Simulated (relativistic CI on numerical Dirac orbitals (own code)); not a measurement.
Hs29+: sensitivity of the levels to the model

Base calculation: Dirac-Coulomb-Breit CI, separate exchange-only KLI orbitals for each configuration, model QED, unscaled Slater integrals.

Configuration list (outside the closed core [Kr] 4d10 4f14): 5s2 5p6 5d10 5f, 5s2 5p6 5d10 6s, 5s2 5p6 5d10 6p, 5s2 5p6 5d10 5g, 5s2 5p6 5d9 5f2, 5s2 5p6 5d10 6d, 5s2 5p6 5d9 5f 6s, 5s2 5p6 5d9 5f 5g, 5s2 5p5 5d10 5f2, 5s2 5p6 5d10 7s, 5s2 5p6 5d10 6f, 5s2 5p6 5d9 5f 6p, 5s2 5p6 5d10 7p, 5s2 5p5 5d10 5f 5g, 5s2 5p6 5d10 6g, 5s2 5p6 5d10 7d, 5s 5p6 5d10 5f2, 5s2 5p6 5d10 8s, 5s2 5p5 5d10 5f 6s, 5s2 5p6 5d10 8p. Double excitations out of closed p, d and f shells are left out; levels of such configurations are missing from the list, as are those of other unlisted configurations, and high levels can miss mixing partners.

The lowest level and the first level of each name with at least 55 % of one term (blank where a level has no safe partner in the second run):

```tsv
Level	Base (cm⁻¹)	Shift (cm⁻¹)
5s2 5p6 5d10 5f 2F°_5/2	0	0
5s2 5p6 5d10 5f 2F°_7/2	54539	-113
5s2 5p6 5d10 6s 2S_1/2	103312	-2700
5s2 5p6 5d10 6p 2P°_1/2	481215	-3097
5s2 5p6 5d10 6p 2P°_3/2	1030845	-2718
5s2 5p6 5d9 5f2 4F_3/2	1445038	-1923
5s2 5p6 5d9 5f2 4P_1/2	1505146	-1880
5s2 5p6 5d9 5f2 4K_15/2	1513923	-1975
5s2 5p6 5d9 5f2 2D_3/2	1542091	-1940
5s2 5p6 5d9 5f 6s 4P°_1/2	1548563	-4104
5s2 5p6 5d9 5f 6s 4P°_3/2	1567349	-4107
5s2 5p6 5d9 5f2 4I_15/2	1573671	-1966
5s2 5p6 5d9 5f 6s 2P°_1/2	1580322	-4098
5s2 5p6 5d10 6d 2D_3/2	1584814	-2949
```

At this charge transitions that keep the count of f electrons are usually good to a few per cent. Terms inside the open d or f shell come out 10 to 20 % too wide with unscaled integrals. Levels that differ in their count of f electrons can be misplaced by several ten thousand cm⁻¹, since the correlation energy of f electrons is missing or only estimated; rates across such gaps can be off by orders of magnitude.

(1) One thing was changed in a second run, which moved the levels as shown. Which?
A. configuration mixing switched off
B. QED terms removed
C. one mean potential for all configurations
D. Breit term removed

Results:

(1) C. One mean potential for all configurations. One potential for all configurations removes the relaxation of the orbitals, which moves whole configurations and changes the integrals a little.

LS names give the leading component of a level, which can be under half, so a name can repeat, a term be missing and a line seem to break the LS rules.

Time and hardware: of two timed runs behind this, the shorter took 1 s of wall time and the longer 2.3 s, on one thread of Intel Xeon 6975P-C (Granite Rapids). The hosts were shared, so the times are rough.
